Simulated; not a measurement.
The first iterations of a band of CH₆ClNOSi (11 atoms, charge 0, multiplicity 1).

Level of theory: RKS PBE-D4/def2-SVP.

```
movable images  : 9
climbing image  : yes
spring          : 5.0 eV/Å²
optimiser       : quadratic models (default)
start path      : through a guess of the saddle point
force threshold : 0.05 eV/Å
iteration limit : 60
end points      : relaxed
```

First end point:

```xyz
11
Properties=species:S:1:pos:R:3
N -0.256 0.754 2.009
C -0.372 -0.105 0.886
O 0.524 0.264 -0.199
Si 0.520 -0.429 -1.712
Cl -1.333 -0.153 -2.638
H -0.485 1.723 1.756
H 0.701 0.751 2.380
H -0.138 -1.149 1.194
H -1.416 -0.077 0.505
H 1.571 0.277 -2.505
H 0.749 -1.914 -1.656
```

Last end point:

```xyz
11
Properties=species:S:1:pos:R:3
N -0.303 -0.301 1.543
C 0.120 1.320 -0.530
O 1.075 2.065 -0.387
Si 0.390 -0.421 -1.313
Cl -1.357 -1.591 -1.285
H -0.479 0.427 2.246
H 0.442 -0.901 1.920
H -1.149 -0.882 1.480
H -0.934 1.631 -0.240
H 0.745 -0.246 -2.767
H 1.515 -1.156 -0.646
```

| iteration | highest image above the first end (eV) | largest band force component (eV/Å) |
| --- | --- | --- |
| 1 | 7.412 | 10.520 |
| 2 | 4.115 | 3.576 |
| 3 | 3.705 | 2.858 |
| 4 | 3.588 | 2.581 |
| 5 | 3.410 | 2.227 |
| 6 | 3.239 | 2.142 |
| 7 | 3.625 | 1.706 |
| 8 | 3.703 | 1.927 |
| 9 | 3.498 | 1.842 |

Q: Does the band converge within its limit, and where does its top end?

A: The forces met the threshold. It ended after 28 iterations with the highest image 3.439 eV above the first end. Neighbouring images differ by up to 2.5 eV, so the band resolves the path poorly. A vibrational analysis at the climbing image gives one clearly imaginary mode, 1338i cm⁻¹: a first-order saddle point. The orbitals stay closed-shell, which can raise the energy where a bond breaks towards radicals; this wasn't checked here.

Run time: 5.7 min on 2 threads of Intel(R) Xeon(R) Platinum 8488C (Sapphire Rapids), on a shared host, peak memory 0.16 GiB.
